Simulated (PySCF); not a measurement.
A series of related compounds: W(NEt)Cl4 (SMILES CC[N]=[W]([Cl])([Cl])([Cl])[Cl]); W(NEt)F4, C₂H₅F₄NW; W(NEt)Br4 (CC[N]=[W]([Br])([Br])([Br])[Br], C₂H₅Br₄NW); W(NEt)Me4 (CC[N]=[W]([CH3])([CH3])([CH3])[CH3], C₆H₁₇NW).

scalar relativity only through the core potential, rapidly exchanging positions averaged, gas phase, one conformer. Shielding tensors at KT2/pcSseg-1 (def2-TZVP on W) (GIAO); PBE0-D3(BJ)/def2-SVP geometry; PySCF.

δ = σ(ref) − σ, references computed at the same level: ¹⁵N (σ = 264.30 ppm) vs NH3.

Problem. How does the ¹⁵N shift change along the series?

Solution. 
```csv
compound,change,δ (ppm),HOMO–LUMO gap (eV)
W(NEt)Cl4,base,402.3,2.21
W(NEt)F4,ligand (all four): Cl to F,352.3,3.73
W(NEt)Br4,ligand (all four): Cl to Br,410.8,1.48
W(NEt)Me4,ligand (all four): Cl to Me,360.3,2.38
```

W is described by an effective core potential, so it has no shielding of its own here; spin–orbit effects on the atoms bonded to it, which can be large, are absent, and the values of these neighbours are rough.

Run times: 4 timed runs behind this (KT2/pcSseg-1 W:def2-TZVP NMR shielding; inputs of 13 to 25 atoms) took 33 s to 1.7 min of wall time each, on one thread of various AMD EPYC and Arm Neoverse processors. The hosts were shared, so the times are rough.
